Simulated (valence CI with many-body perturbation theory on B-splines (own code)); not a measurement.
**Which ion has this spectrum?**

A relativistic CI+MBPT calculation for an atom or ion with 5 electrons gives these levels (Ry):

```tsv
J	Parity	E	g
1/2	odd	0.0	0.53
1/2	even	37.8	1.89
3/2	odd	722.5	1.25
3/2	even	747.3	1.56
5/2	even	750.0	1.24
3/2	even	760.6	0.93
1/2	even	761.0	1.27
3/2	odd	798.6	1.25
5/2	even	1472.0	1.37
1/2	even	1486.5	1.87
3/2	even	1486.7	1.13
3/2	odd	1513.9	1.39
5/2	odd	1514.8	1.11
1/2	odd	1523.1	0.53
```

The energies are calculated, and their last digits are not significant.

Q: Which is it?
A. Bh102+
B. Cn107+
C. Ds105+
D. Mt104+

A: D. Mt104+, ground level (2s^2 2p1/2) J=1/2.

Run time: the run behind this needed 92 s of wall time on one thread of Intel Xeon Platinum 8488C (Sapphire Rapids). The host was shared with other jobs.
